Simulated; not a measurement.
Cost and result for the atomization energy of `C#C[CH](O)[GeH3]` (11 atoms, 10 bonds).

| atom | x (Å) | y (Å) | z (Å) |
| --- | --- | --- | --- |
| C1 | -0.839 | 1.917 | 1.192 |
| C2 | -0.116 | 1.031 | 0.821 |
| C3 | 0.685 | -0.077 | 0.347 |
| O4 | 0.765 | -1.152 | 1.269 |
| Ge5 | -0.018 | -0.711 | -1.414 |
| H6 | -1.463 | 2.711 | 1.527 |
| H7 | 1.714 | 0.256 | 0.184 |
| H8 | -0.123 | -1.329 | 1.595 |
| H9 | -1.416 | -1.299 | -1.158 |
| H10 | -0.109 | 0.453 | -2.413 |
| H11 | 0.920 | -1.802 | -1.950 |

Total charge 0; spin multiplicity 1. Correlated methods include outer-core shells of Ge, which these sets cover unevenly. Scalar relativity is left out up to krypton. The geometry is a stationary point of PBE0-D4/def2-TZVP. It is one conformer, not always the lowest. Program: an electronic-structure code. All runs use 4 threads of an Arm Neoverse V1 on a shared host. Times are those of one run each, without the atoms' runs, and a repeat can differ threefold. Electronic energies, without spin–orbit coupling; frozen cores. CCSD(T)/CBS adds CCSD(T) − MP2 in def2-TZVPP to the MP2 limit, and its time is that of the two runs behind it. T1 = 0.012. With those shells the extrapolation isn't a true limit. B3LYP takes the VWN-RPA correlation (the form of Gaussian; ORCA's B3LYP/G).

CCSD(T)/CBS is a level of theory with its own doubt, some kJ/mol a heavy atom from the limit and from the frozen cores, so smaller differences don't rank the functionals.

```csv
level,functions,wall time,atomization (kJ/mol),difference from CCSD(T)/CBS,per bond
PBE-D4/def2-TZVPP (with forces),256,2.7 s,4180.8,92.5,9.3
PBE0-D4/def2-TZVPP,256,3.4 s,4087.8,-0.5,-0.1
r2SCAN-D4/def2-TZVPP (with forces),256,5 s,4091.4,3.1,0.3
B3LYP-D4/def2-TZVPP (with forces),256,5.5 s,4070.5,-17.8,-1.8
B2PLYP/def2-TZVPP,256,7 s,4039.6,-48.7,-4.9
ωB97X-V/def2-TZVPP,256,9 s,4083.3,-5.0,-0.5
ωB97M-V/def2-TZVPP (with forces),256,13 s,4078.5,-9.8,-1.0
MP2/def2-QZVPP,497,29 s,4125.3,37.0,3.7
CCSD(T)/def2-TZVPP,256,4.1 min,3989.5,-98.8,-9.9
CCSD(T)/CBS(def2),–,4.6 min,4088.3,0.0,0.0
```

From PBE to PBE0 (25 % exact exchange), in def2-TZVPP and without D4, the atomization energy moves by −89.7 kJ/mol: exact exchange takes away binding that semilocal exchange gives to molecules. The D4 term adds +35.2 kJ/mol with B3LYP and +18.5 kJ/mol with PBE0; it sums over pairs of atoms, weighted by their polarisabilities, and B3LYP, whose exchange is more repulsive, gets the larger term. In def2-TZVPP, CCSD(T) changes the Hartree–Fock value by +1108.8 kJ/mol (the triples alone add +73.6 kJ/mol) and MP2 changes it by +1187.0 kJ/mol; breaking electron pairs costs correlation energy, which Hartree–Fock lacks.

For some Ge, Se and Sn compounds the MP2-based and the directly extrapolated limit differ by 10 to 25 kJ/mol.
